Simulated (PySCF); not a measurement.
# Computed NMR parameters against published values

Molfile (atoms numbered from 1):
```
C6H12O
     RDKit          3D

 19 18  0  0  0  0  0  0  0  0999 V2000
    4.3580    0.3371   -0.2405 C   0  0  0  0  0  0  0  0  0  0  0  0
    3.7138   -0.6109    0.4507 C   0  0  0  0  0  0  0  0  0  0  0  0
    2.3938   -0.7469    0.6405 O   0  0  0  0  0  0  0  0  0  0  0  0
    1.5445    0.2118    0.0566 C   0  0  0  0  0  0  0  0  0  0  0  0
    0.1145   -0.1275    0.4090 C   0  0  0  0  0  0  0  0  0  0  0  0
   -0.8886    0.8523   -0.1824 C   0  0  0  0  0  0  0  0  0  0  0  0
   -2.3290    0.5167    0.1690 C   0  0  0  0  0  0  0  0  0  0  0  0
    3.8525    1.1531   -0.7587 H   0  0  0  0  0  0  0  0  0  0  0  0
    5.4462    0.2991   -0.2942 H   0  0  0  0  0  0  0  0  0  0  0  0
    4.2548   -1.4159    0.9581 H   0  0  0  0  0  0  0  0  0  0  0  0
    1.6880    0.2205   -1.0414 H   0  0  0  0  0  0  0  0  0  0  0  0
    1.8104    1.2219    0.4243 H   0  0  0  0  0  0  0  0  0  0  0  0
   -0.1015   -1.1510    0.0584 H   0  0  0  0  0  0  0  0  0  0  0  0
    0.0192   -0.1522    1.5079 H   0  0  0  0  0  0  0  0  0  0  0  0
   -0.6519    1.8734    0.1657 H   0  0  0  0  0  0  0  0  0  0  0  0
   -0.7721    0.8768   -1.2805 H   0  0  0  0  0  0  0  0  0  0  0  0
   -3.0324    1.2387   -0.2724 H   0  0  0  0  0  0  0  0  0  0  0  0
   -2.6060   -0.4850   -0.1966 H   0  0  0  0  0  0  0  0  0  0  0  0
   -2.4855    0.5227    1.2595 H   0  0  0  0  0  0  0  0  0  0  0  0
  1  2  2  0
  2  3  1  0
  3  4  1  0
  4  5  1  0
  5  6  1  0
  6  7  1  0
  1  8  1  0
  1  9  1  0
  2 10  1  0
  4 11  1  0
  4 12  1  0
  5 13  1  0
  5 14  1  0
  6 15  1  0
  6 16  1  0
  7 17  1  0
  7 18  1  0
  7 19  1  0
M  END
```

Published estimates (parent shift plus substituent increments) and measurements: δ ¹³C C2 151.4; C1 82.9 ppm (estimated from measurements, as parent shift plus tabulated substituent increment; solution, not stated per compound (mostly CDCl3 or CCl4); Pretsch, Buehlmann, Badertscher, Structure Determination of Organic Compounds, 4th ed. (2009)).
δ ¹H H11/H12 3.68; H13/H14 1.61; H15/H16 1.39; H17/H18/H19 0.94 ppm (measured; solution, not stated per compound (mostly CDCl3 or CCl4); Pretsch, Buehlmann, Badertscher, Structure Determination of Organic Compounds, 4th ed. (2009)).

Method: PBE0-D3(BJ)/def2-SVP structure, HF/pcSseg-1 with gauge-including orbitals, in PySCF (isolated molecule, one computed conformer, equivalent nuclei averaged, relativity neglected).

**Question.** What does the calculation give, and how does it compare?

**Answer.** 
Reference values: estimated from measurements, as parent shift plus tabulated substituent increment (solution, not stated per compound (mostly CDCl3 or CCl4); Pretsch, Buehlmann, Badertscher, Structure Determination of Organic Compounds, 4th ed. (2009)).
```
atoms  quantity  reference  computed  computed, scaled
   C2     δ ¹³C      151.4     160.5             151.2
   C1     δ ¹³C       82.9      88.6              84.7
```

Reference values: measured (solution, not stated per compound (mostly CDCl3 or CCl4); Pretsch, Buehlmann, Badertscher, Structure Determination of Organic Compounds, 4th ed. (2009)).
```csv
atoms,quantity,reference,computed
H11/H12,δ ¹H,3.68,3.03
H13/H14,δ ¹H,1.61,1.47
H15/H16,δ ¹H,1.39,0.94
H17/H18/H19,δ ¹H,0.94,1.12
```

Computed shifts are σ(ref) − σ with the named reference compound (TMS for H and C) calculated as an isolated molecule at the same level. The measured values may be among those fitted. Scaled to experiment by linear calibration (H and C: mostly CDCl3 data, vs TMS): ¹³C: δ = 179.24 − 0.925σ (rms 2.1 ppm, 47 shifts, 3.7 ppm with the 4 outliers that the fit left out). Occasional misses reach two or three times the rms, and more in compound classes unlike the fitted ones.

**Question.** How far are the unscaled ¹³C shifts from the references?

**Answer.** Mean signed difference +7.40 ppm, mean absolute 7.40 ppm over 2 comparisons; the largest is +9.1 ppm at C2 (alkene carbon bearing oxygen).

**Question.** How far are the unscaled ¹H shifts from the references?

**Answer.** Mean signed difference -0.27 ppm, mean absolute 0.36 ppm over 4 comparisons; the largest is -0.65 ppm at H11/H12 (hydrogen on an sp3 CH2 bonded to O).

6 of the 10 published NMR values on file for this molecule are compared.

Time and hardware: the HF/pcSseg-1 NMR shielding run behind this (19 atoms in its input) took 10 s of wall time on one thread (processor not recorded).
